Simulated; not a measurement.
Reaction (redistribution): `BB1OC1F` + `[AlH2][SH]` → `FC1BO1` + `B[S][AlH2]`

Calculated with an electronic-structure code (gas phase, PBE0-D4/def2-TZVP geometries, no zero-point term in ΔE). CBS: MP2 limit from def2 TZ/QZ plus the TZ coupled-cluster correction, frozen cores. This one scheme is used for every species. DFT in def2-TZVPP. HSE06 is defined as in plane-wave codes.

| level | ΔE (kJ/mol) | difference from CCSD(T)/CBS |
| --- | --- | --- |
| B97M-V | -68.9 | 15.2 |
| r2SCAN0-D4 | -79.1 | 5.0 |
| HSE06-D4 | -77.4 | 6.7 |
| BHLYP-D4 | -79.2 | 4.9 |
| ωB97X-V | -78.1 | 6.0 |
| ωB97M-V | -82.0 | 2.1 |
| PBE-QIDH | -84.2 | -0.1 |
| revPBE | -70.4 | 13.7 |
| BLYP | -70.7 | 13.4 |
| PBE0 | -76.2 | 7.9 |
| r2SCANh | -76.8 | 7.3 |
| r2SCAN0 | -78.9 | 5.2 |
| SCS-MP2/def2-TZVPP | -88.1 | -4.0 |
| CCSD/def2-TZVPP | -79.9 | 4.2 |
| MP2/def2-QZVPP | -92.8 | -8.7 |
| HF/CBS(def2) | -75.2 | 8.9 |
| CCSD(T)/CBS | -84.1 | 0 |

(1) What do rigid-rotor, harmonic-oscillator terms from PBE0-D4/def2-TZVP frequencies (298.15 K, 1 bar) make of the CCSD(T)/CBS value? (An estimate is asked.)

Largest T1 diagnostic among the species: 0.016.

Answers

(1) The program gave: ΔZPE = +5.0 kJ/mol, ΔH = -79.8 kJ/mol, ΔS = 0 J/(mol·K), ΔG = -79.8 kJ/mol.

From PBE to PBE0 (25 % exact exchange), in def2-TZVPP and without D4, ΔE moves by −3.8 kJ/mol. Leaving LDA and LC-ωPBE aside and taking each functional with its dispersion term where it has one, the values spread over 15.3 kJ/mol, from PBE-QIDH to B97M-V.

CCSD(T)/CBS has its own doubt, a few kJ/mol and more with outer-core shells, so smaller differences from it don't rank the levels.

Wall times of runs on species here (5 to 8 atoms): PBE0-D4/def2-TZVPP single point (4 runs), 1.6 to 2.8 s each; BHLYP-D4/def2-TZVPP single point (4 runs), 1.6 to 2.8 s each; wB97X-V/def2-TZVPP single point (4 runs), 5 to 8 s each; B97M-V/def2-TZVPP single point (4 runs), 6 to 9.5 s each; CCSD(T)/def2-TZVPP single point (4 runs), 5.5 to 85 s each; CCSD(T)/def2-QZVPP single point, 59 s. They ran on 2 threads of Arm Neoverse V1 (where recorded). Some hosts were shared, so the times are rough. The program was a development build.
